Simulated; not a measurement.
`CB[SiH2]C` + `C=N[BH][AlH][NH2]` → `CB[BH][AlH][NH2]` + `C=N[SiH2]C`  (redistribution)

Calculated with an electronic-structure code (gas phase, PBE0-D4/def2-TZVP geometries, no zero-point term in ΔE). CCSD(T)/CBS is the MP2 limit (def2-TZVPP, def2-QZVPP) plus CCSD(T) − MP2 in def2-TZVPP, frozen cores. Functionals use def2-TZVPP. B3LYP here is the variant with VWN-RPA as its local correlation; programs differ in this. Each species was taken in one conformer, which may not be the lowest. Close contacts that the SMILES don't draw, and that count in the energies: H···B 1.32 Å in `CB[BH][AlH][NH2]`.

```csv
level,ΔE (kJ/mol),difference from CCSD(T)/CBS
PBE-D4,18.1,13.9
r2SCAN-D4,12.0,7.8
PBE0-D4,13.6,9.4
ωB97X-V,16.9,12.7
ωB97M-V,4.8,0.6
PBE,19.8,15.6
r2SCAN,12.1,7.9
PBE0,14.8,10.6
B3LYP,35.3,31.1
HF/def2-TZVPP,52.8,48.6
MP2/def2-TZVPP,-9.4,-13.6
CCSD/def2-TZVPP,16.1,11.9
HF/def2-QZVPP,51.5,47.3
MP2/def2-QZVPP,-12.5,-16.7
SCS-MP2/def2-QZVPP,2.1,-2.1
CCSD/CBS(def2),11.4,7.2
CCSD(T)/CBS,4.2,0
```

Largest T1 diagnostic among the species: 0.017.

From PBE to PBE0 (25 % exact exchange), in def2-TZVPP and without D4, ΔE moves by −5.0 kJ/mol. In def2-TZVPP, CCSD(T) changes the Hartree–Fock value by −43.9 kJ/mol (the triples alone add −7.1 kJ/mol) and MP2 changes it by −62.2 kJ/mol.

CCSD(T)/CBS has its own doubt, a few kJ/mol and more with outer-core shells, so smaller differences from it don't rank the levels.

Wall-clock times of runs on species here (11 to 13 atoms): PBE-D4/def2-TZVPP single point (4 runs), 1.9 to 2.9 s each; wB97X-V/def2-TZVPP single point (4 runs), 6 to 9 s each; MP2/def2-QZVPP single point (4 runs), 17 to 25 s each; PBE0-D4/def2-TZVP vibrational analysis (3 runs), 1.9 to 2.9 min each. They ran on 4 threads of Arm Neoverse V1 or Arm Neoverse V2 (where recorded). Some hosts were shared, and the program was a development build.
